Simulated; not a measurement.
Input:

Input:
```yaml
crystal:
  periodic: [false, false, false]
  atoms:
    - {symbol: B, position_ang: [-0.00000000, -0.00000000, -1.79722629]}
    - {symbol: I, position_ang: [0.00000000, 0.00000000, 0.16954965]}
basis:
  gaussian:
    orbitals: def2-SVPD
total_charge: 1
magnetization: {spin_polarized: true, initial_magnetization: 1}
correlation: {method: ccsd_t, electrons: outside_noble_gas}
output: {forces: true}
```

Problem. What final total energy does it print?

Solution. -321.10314 Eh (CCSD(T)/def2-SVPD). The basis has 55 functions.
